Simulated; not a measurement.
Reactions of BF$_{2}$HOZn (`[OH][Zn][B](F)F`).

Gas-phase electronic energies from the program, PBE0-D4/def2-TZVP geometries. CCSD(T)/CBS is the MP2 limit (def2-TZVPP, def2-QZVPP) plus CCSD(T) − MP2 in def2-TZVPP, frozen cores. This one scheme is used for every species, atoms too. For atomizations the MP2-based limit and the directly extrapolated one differ by several kJ/mol either way, and by 10 to 25 for some Ge, Se and Sn compounds, so smaller differences from it don't rank the levels. No spin–orbit coupling; open shells (•) take unrestricted orbitals. Spin–orbit coupling would lower the free atoms: a little for B, F, O. For Se outer-core shells are correlated without core-valence functions, so the limit isn't a true one: a few kJ/mol of doubt a bond, and 10 to 20 or more in all where bonds break to atoms. Scalar relativity is left out up to krypton. One conformer a species, not always the lowest.

Task: Order these by ΔE at CCSD(T)/CBS, lowest first. (An estimate is asked.)
A. `[OH][Zn][B](F)F` → B• + 2 F• + H• + O• + Zn (atom)
B. `[OH][Zn][B](F)F` + `CNC` → `C[N](C)[Zn][OH]` + `FBF`
C. `[OH][Zn][B](F)F` + CH₃SH → `C[S][Zn][OH]` + `FBF`
D. `[OH][Zn][B](F)F` + H₂S → `[OH][Zn][SH]` + `FBF`
E. `[OH][Zn][B](F)F` + NH₃ → `[NH2][Zn][OH]` + `FBF`
F. `[OH][Zn][B](F)F` + `[SiH3]N[SiH3]` → `[OH][Zn][N]([SiH3])[SiH3]` + `FBF`
G. `[OH][Zn][B](F)F` + H₂Se → `[OH][Zn][SeH]` + `FBF`
H. `[OH][Zn][B](F)F` + `C#C[SeH]` → `C#CB(F)F` + `[OH][Zn][SeH]`

Result: H (-203.1 kJ/mol), G (-123.7 kJ/mol), D (-104.2 kJ/mol), C (-91.7 kJ/mol), F (-48.7 kJ/mol), E (-20.9 kJ/mol), B (-10.3 kJ/mol), A (+2212.8 kJ/mol).

Largest T1 diagnostic: 0.017, for Zn (atom).

Wall-clock times of runs on species here (3 to 12 atoms): PBE0-D4/def2-TZVPP single point (16 runs), 0.25 to 4.4 s each; PBE0-D4/def2-TZVP vibrational analysis (15 runs), 2.9 s to 3.8 min each. They ran on 2 to 4 threads of various AMD EPYC, Arm Neoverse and Intel Xeon processors (where recorded). Some hosts were shared, and the program was a development build.
